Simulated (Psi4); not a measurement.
Intended: hydrogen iodide (HI), singlet, geometry from GFN2-xTB (all electrons, no relativity), SCAN/3-21G in Psi4.

The Psi4 input:
```
memory 2 GB

molecule mol {
0 1
I    -0.00000000   -0.00000000   -0.05498838
H     0.00000000    0.00000000    2.91438444
}

set basis 3-21g
set reference rks
set scf_type pk

energy('scan')
print_variables()
```

Output, abridged:

```
   => Loading Basis Set <=

    Name: 3-21G
    Role: ORBITAL
    Keyword: BASIS

         ---------------------------------------------------------
                                   SCF
               by Justin Turney, Rob Parrish, Andy Simmonett
                          and Daniel G. A. Smith
                              RKS Reference
         ---------------------------------------------------------

  ==> Geometry <==

    Molecular point group: c2v
    Full point group: C_inf_v

    Geometry (in Angstrom), charge = 0, multiplicity = 1:

       Center              X                  Y                   Z               Mass
    ------------   -----------------  -----------------  -----------------  -----------------
         I            0.000000000000     0.000000000000    -0.023395782343   126.904471900000
         H            0.000000000000     0.000000000000     2.945977037657     1.007825032230

  Running in c2v symmetry.

  Rotational constants: A = ************  B =      1.91213  C =      1.91213 [cm^-1]
  Rotational constants: A = ************  B =  57324.19595  C =  57324.19595 [MHz]
  Nuclear repulsion =    9.445224249580757

  Charge       = 0
  Multiplicity = 1
  Electrons    = 54
  Nalpha       = 27
  Nbeta        = 27

  ==> Algorithm <==

  SCF Algorithm Type is PK.
  DIIS enabled.
  MOM disabled.
  Fractional occupation disabled.
  Guess Type is SAD.
  Energy threshold   = 1.00e-06
  Density threshold  = 1.00e-06
  Integral threshold = 1.00e-12

  ==> Primary Basis <==

  Basis Set: 3-21G
    Blend: 3-21G
    Number of shells: 15
    Number of basis functions: 35
    Number of Cartesian functions: 35
    Spherical Harmonics?: false
    Max angular momentum: 2

  ==> DFT Potential <==

   => LibXC <=

    Version 7.1.2
    S. Lehtola, C. Steigemann, M. J. T. Oliveira, and M. A. L. Marques,  SoftwareX 7, 1–5 (2018) (10.1016/j.softx.2017.11.002)

   => Composite Functional: SCAN <=

    SCAN Meta-GGA XC Functional  (10.1103/PhysRevLett.115.036402)
    J. Sun, A. Ruzsinszky, J. P. Perdew  Phys. Rev. Lett. 115, 036402, 2015

    Deriv               =              1
    GGA                 =           TRUE
    Meta                =           TRUE

    Exchange Hybrid     =          FALSE
    MP2 Hybrid          =          FALSE

   => Exchange Functionals <=

    1.0000   XC_MGGA_X_SCAN

   => Correlation Functionals <=

    1.0000   XC_MGGA_C_SCAN

   => LibXC Density Thresholds  <==

    XC_MGGA_C_SCAN:  1.00E-15
[...]
   @RKS iter  10: -6891.40457417230391   -2.27415e-04   7.61558e-05 DIIS
   @RKS iter  11: -6891.40457703450193   -2.86220e-06   2.12557e-05 DIIS
   @RKS iter  12: -6891.40457717452318   -1.40021e-07   1.46036e-05 DIIS
   @RKS iter  13: -6891.40457732148207   -1.46959e-07   1.29076e-06 DIIS
   @RKS iter  14: -6891.40457732265349   -1.17143e-09   2.20571e-07 DIIS
  Energy and wave function converged.

  ==> Post-Iterations <==

   Electrons on quadrature grid:
      Ntotal   =   54.0000003621 ; deviation = 3.621e-07

    Orbital Energies [Eh]
    ---------------------

    Doubly Occupied:

[...]
    Virtual:

[...]
    Final Occupation by Irrep:
             A1    A2    B1    B2
    DOCC [    13,    2,    6,    6 ]
    NA   [    13,    2,    6,    6 ]
    NB   [    13,    2,    6,    6 ]

  @RKS Final Energy: -6891.40457732265349

   => Energetics <=

    Nuclear Repulsion Energy =              9.4452242495807575
    One-Electron Energy =               -9496.4558276463212678
    Two-Electron Energy =                2772.4794413407025786
    DFT Exchange-Correlation Energy =    -176.8734152666153534
    Empirical Dispersion Energy =           0.0000000000000000
    VV10 Nonlocal Energy =                  0.0000000000000000
    Total Energy =                      -6891.4045773226534948

Computation Completed

Properties will be evaluated at   0.000000,   0.000000,   0.000000 [a0]

Properties computed using the SCF density matrix

 Multipole Moments:

 ------------------------------------------------------------------------------------
     Multipole            Electronic (a.u.)      Nuclear  (a.u.)        Total (a.u.)
 ------------------------------------------------------------------------------------

 L = 1.  Multiply by 2.5417464519 to convert [e a0] to [Debye]
 Dipole X            :          0.0000000            0.0000000            0.0000000
 Dipole Y            :          0.0000000            0.0000000            0.0000000
 Dipole Z            :         -2.8485838            3.2238739            0.3752901
 Magnitude           :                                                    0.3752901

 ------------------------------------------------------------------------------------

  Variable Map:
  ----------------------------------------------------------------------------
[...]
  Array Variable Map:
  ----------------------------------------------------------------------------
[...]
[...]
```

Q: Find the mistake and give the fix.

A: Coordinates in bohr were typed where the program reads ångström. The run ends without an error, but with the wrong result: -6891.40458 Eh against -6891.52095 Eh for the correct input (73.0 kcal/mol). Signs: nuclear repulsion 9.45 Eh in place of 17.85 Eh. Mend: convert the coordinates to ångström or declare the unit.
```diff
 0 1
-I    -0.00000000   -0.00000000   -0.05498838
-H     0.00000000    0.00000000    2.91438444
+  I    -0.000000   -0.000000   -0.029099
+  H     0.000000    0.000000    1.542226
 }
```
